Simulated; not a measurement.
Q: Numerical settings for neutral darmstadtium, [Rn] 5f14 6d9 7s1. All-electron calculation, scalar-relativistic Kohn-Sham, PBEsol, spin-polarised, spherical densities, finite nucleus; open shells are filled with parallel spins first (spin-orbit coupling, left out, can overturn this in heavy ions); Fermi nuclear charge, rms radius 6.05 fm (estimated from 0.836 A^(1/3) + 0.57 fm). Program: a radial shooting solver on a logarithmic mesh with Libxc functionals. The defaults (mesh step 0.008 in ln r, mesh end at 40 bohr or more with all orbitals vanishing there, Anderson mixing 0.5 over 9 steps, residual threshold near 1e-9 with the energy settled to 1e-9 hartree or 1e-11 of itself, here a cap of 70 iterations) give E = -44664.384 hartree and 6d at -5.230 eV in 15 iterations. Run on one thread of a shared host, so times are rough (Intel(R) Xeon(R) 6975P-C): 0.35 s of CPU time, 0.35 s wall, 15 iterations on 2440 mesh points. One setting is changed at a time: mesh step in ln r 0.005; mesh step in ln r 0.012; mesh step in ln r 0.003; mesh end (bohr) 400; mesh end (bohr) 2; residual threshold 1e-05; residual threshold 0.001; mixing 2.5; linear mixing, mixing 0.2; linear mixing, mixing 0.8; mixing history 2; iteration cap 3. Which runs fail to converge, and which converge to a wrong energy?

A: Not converged within the cap: linear mixing, mixing 0.2; linear mixing, mixing 0.8; iteration cap 3. Settled on a wrong energy, with an occupied level pushed above zero by the early mesh end: mesh end (bohr) 2 (+20 hartree). Apart from these: no run marked as converged misses the energy by more than 1 mhartree.
